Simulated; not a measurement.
Results of a calculation; reference values are marked as such.
Coulomb parameter of the 6d shell of the seaborgium ion Sg3+ in the model configuration [Rn] 5f14 6d2 7s1, as a second difference U = [E(n + 0.25) + E(n - 0.25) - 2 E(n)] / (0.25)^2 with all orbitals relaxed. "Bare": the charge of the atom changes with n. "Screened": the 7s shell takes up the change at fixed total charge, which measures U(6d,6d) + U(7s,7s) - 2 U(6d,7s). Level of theory: scalar-relativistic Kohn-Sham, BLYP, spin-unpolarised, spherical densities, finite nucleus; Fermi nuclear charge, rms radius 5.97 fm (estimated from 0.836 A^(1/3) + 0.57 fm) (a radial shooting solver on a logarithmic mesh with Libxc functionals).

case	configuration	E - E(n) (eV)
start	[Rn] 5f14 6d2 7s1	0.000
bare +0.25	[Rn] 5f14 6d2.25 7s1	-7.271
bare -0.25	[Rn] 5f14 6d1.75 7s1	7.948
screened +0.25	[Rn] 5f14 6d2.25 7s0.75	0.118
screened -0.25	[Rn] 5f14 6d1.75 7s1.25	-0.089

U(bare) = 10.842 eV, U(screened by 7s) = 0.469 eV, against the Slater integral F0(6d,6d) = 12.563 eV with frozen orbitals.

Cost: 5 timed runs behind this needed 0.19 to 0.2 s of wall time each (median 0.19 s), on one thread (processor not recorded).
